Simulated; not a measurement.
C$_{4}$H$_{3}$NO$_{2}$, SMILES `O=C1C=CC(=O)N1`, 10 atoms. Total charge 0; spin multiplicity 1. All runs use 4 threads of a server CPU on a shared host. Correlated methods freeze the cores.

Task: Give the basis size and wall time and peak host memory of each of these runs. RKS PBE0-D4/def2-SVP energy; RHF-CCSD(T)/def2-TZVPP energy; RKS ωB97M-V/def2-SVP energy; RKS PBE0-D4/def2-TZVP frequencies; RKS SPW92/def2-TZVPP energy; RKS PBE0-D4/def2-QZVPP energy; RKS ωB97M-V/def2-QZVPP energy; RKS BLYP-D4/def2-TZVPP energy; RHF-MP2/def2-QZVPP energy; RKS r2SCAN0-D4/def2-TZVPP energy; direct RPA on PBE orbitals/def2-TZVPP energy; RKS PBE0-D4/def2-TZVP relaxation (5 steps). (Best estimate.)

Result: The calculation gave: Other jobs shared the machine, so times are rough.

```json
{"level": "RKS PBE0-D4/def2-SVP", "job": "energy", "functions": "113", "wall time": "1.9 s", "peak host memory (GiB)": "0.26"}
{"level": "RKS SPW92/def2-TZVPP", "job": "energy", "functions": "259", "wall time": "2.1 s", "peak host memory (GiB)": "0.34"}
{"level": "RKS BLYP-D4/def2-TZVPP", "job": "energy", "functions": "259", "wall time": "3.9 s", "peak host memory (GiB)": "0.35"}
{"level": "RKS ωB97M-V/def2-SVP", "job": "energy", "functions": "113", "wall time": "7 s", "peak host memory (GiB)": "0.35"}
{"level": "RKS r2SCAN0-D4/def2-TZVPP", "job": "energy", "functions": "259", "wall time": "9 s", "peak host memory (GiB)": "0.67"}
{"level": "direct RPA on PBE orbitals/def2-TZVPP", "job": "energy", "functions": "259", "wall time": "12 s", "peak host memory (GiB)": "0.7"}
{"level": "RKS PBE0-D4/def2-QZVPP", "job": "energy", "functions": "489", "wall time": "14 s", "peak host memory (GiB)": "1.7"}
{"level": "RKS ωB97M-V/def2-QZVPP", "job": "energy", "functions": "489", "wall time": "32 s", "peak host memory (GiB)": "2.1"}
{"level": "RKS PBE0-D4/def2-TZVP", "job": "relaxation (5 steps)", "functions": "235", "wall time": "39 s", "peak host memory (GiB)": "0.67"}
{"level": "RHF-MP2/def2-QZVPP", "job": "energy", "functions": "489", "wall time": "49 s", "peak host memory (GiB)": "3.4"}
{"level": "RKS PBE0-D4/def2-TZVP", "job": "frequencies", "functions": "235", "wall time": "4.9 min", "peak host memory (GiB)": "0.68"}
{"level": "RHF-CCSD(T)/def2-TZVPP", "job": "energy", "functions": "259", "wall time": "7.5 min", "peak host memory (GiB)": "6.8"}
```

Hardware used for the timed runs behind this: 4 threads of Arm Neoverse V2 (where recorded). Some machines were shared, and the program was a development build.
